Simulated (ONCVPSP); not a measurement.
Transferability test, ONCV potential for Cm (Z = 96)

ONCVPSP 4.0.1 input, shortened (lines: element, Z, core and valence counts, functional; n l f; lmax; l rc ep ncon nbas qcut; lloc lpopt rc5 dvloc0; l nproj debl; icmod fcfact rcfact), PBEsol, fully relativistic:

```
  Cm 96.00   13    5  -116133      upf
    1    0    2.00
    2    0    2.00
    2    1    6.00
    3    0    2.00
    3    1    6.00
    3    2   10.00
    4    0    2.00
    4    1    6.00
    4    2   10.00
    4    3   14.00
    5    0    2.00
    5    1    6.00
    5    2   10.00
    5    3    7.00
    6    0    2.00
    6    1    6.00
    6    2    1.00
    7    0    0.50
    3
    0    2.15    0.00    4    7    7.00
    1    1.60    0.00    5   10    6.10
    2    2.50    0.00    4    7    3.70
    3    1.05    0.00    5    9   12.00
    4    5    0.75    3.50
    0    2    2.60
    1    1    1.10
    2    2    0.30
    3    2    2.00
    3    5.00    1.20
```

Open shells are filled in proportion to 2j + 1.

In the d channel the program set the typed energies aside and used -0.397, 0.250 Ha (j = l + 1/2; the other j can differ).

Energies are relative to the spin-unpolarised reference configuration 5f7 6s2 6p6 6d1 7s0.5; without spin polarisation the order of configurations can differ from experiment.

| valence configuration | charge | ΔE all-electron (eV) | error AE − PS (meV) |
| --- | --- | --- | --- |
| 5f7 6s2 6p6 6d1 7s2 | 0 | -12.864 | -0.4 |
| 5f7 6s2 6p6 6d1 7s1 | +1 | -5.675 | -0.1 |
| 5f7 6s2 6p6 6d1 7s0 | +2 | 7.139 | 0.0 |
| 5f7 6s1 6p6 6d1 7s2 | +1 | 48.266 | -24 |

Levels in the configuration 5f7 6s2 6p6 6d1 7s1:

```
   level  all-electron (eV)  pseudo (eV)
5f j=7/2            -12.449      -12.442
5f j=5/2            -13.848      -13.834
6s j=1/2            -62.216      -62.214
6p j=3/2            -29.591      -29.593
6p j=1/2            -41.517      -41.518
6d j=5/2             -7.604       -7.605
6d j=3/2             -8.306       -8.307
7s j=1/2             -9.921       -9.920
```

Note: ghosts flagged at negative energy: s at -834.1 eV, p3/2 at -539.6 eV, d5/2 at -157.4 eV, p1/2 at -472.9 eV, d3/2 at -143.0 eV; GHOST(+) flagged for s at 32.5 eV. A true bound ghost makes a file unfit for plane-wave use.

The ONCVPSP run behind this took 16 s of wall time on one thread (processor not recorded).
